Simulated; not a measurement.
One composition, many first guesses: [HfBr3]+, drawn as [Br][Hf+]([Br])[Br]. Multiplicity 1 throughout.

Atoms are numbered as in this geometry, which each start damages in one way:

```xyz
4

Hf    -0.3464     0.2772     0.5983
Br    -1.5960    -1.5349    -0.5164
Br     0.0744     1.9518    -1.1639
Br     1.8680    -0.6940     1.0819
```
Charge +1, spin multiplicity 1.

Level of theory: B3LYP (VWN5)-D3(BJ)/def2-TZVP with def2 ECPs, restricted.

```json
[
 {"": "A", "start": "all coordinates scaled by 1.25", "first stationary point": "minimum", "final structure": "same bonds", "point group": "C3v", "ΔE (kcal/mol)": "0.0"},
 {"": "B", "start": "bond Hf1-Br3 stretched by 0.9 A", "first stationary point": "minimum", "final structure": "same bonds", "point group": "C3v", "ΔE (kcal/mol)": "0.0"},
 {"": "C", "start": "bond Hf1-Br2 stretched by 0.5 A", "first stationary point": "minimum", "final structure": "same bonds", "point group": "C3v", "ΔE (kcal/mol)": "0.0"},
 {"": "D", "start": "every atom displaced at random, sigma 0.10 A", "first stationary point": "minimum", "final structure": "same bonds", "point group": "C3v", "ΔE (kcal/mol)": "0.0"},
 {"": "E", "start": "all coordinates scaled by 0.88", "first stationary point": "minimum", "final structure": "same bonds", "point group": "C3v", "ΔE (kcal/mol)": "0.0"},
 {"": "F", "start": "positions of Hf1 and Br2 exchanged", "first stationary point": "minimum", "final structure": "same bonds", "point group": "C3v", "ΔE (kcal/mol)": "0.0"},
 {"": "G", "start": "every atom displaced at random, sigma 0.20 A", "first stationary point": "minimum", "final structure": "same bonds", "point group": "C3v", "ΔE (kcal/mol)": "0.0"},
 {"": "H", "start": "positions of Hf1 and Br4 exchanged", "first stationary point": "minimum", "final structure": "same bonds", "point group": "C3v", "ΔE (kcal/mol)": "0.0"},
 {"": "I", "start": "every atom displaced at random, sigma 0.40 A", "first stationary point": "minimum", "final structure": "same bonds", "point group": "C3v", "ΔE (kcal/mol)": "0.0"},
 {"": "J", "start": "every atom displaced at random, sigma 0.30 A", "first stationary point": "minimum", "final structure": "same bonds", "point group": "C3v", "ΔE (kcal/mol)": "0.0"}
]
```

ΔE is the electronic energy of the final structure above the lowest one found. Bonds are judged by distance (1.2 times the sum of covalent radii, 1.32 for bridging hydrogen, 1.5 where pieces are held stiffly; atoms across a flat four-ring of two O, N, S or halogen bridges, and doubly bridged s-block atoms, are not joined). These are local relaxations, not a global search.
Spin–orbit coupling is left out, which matters for heavy atoms.
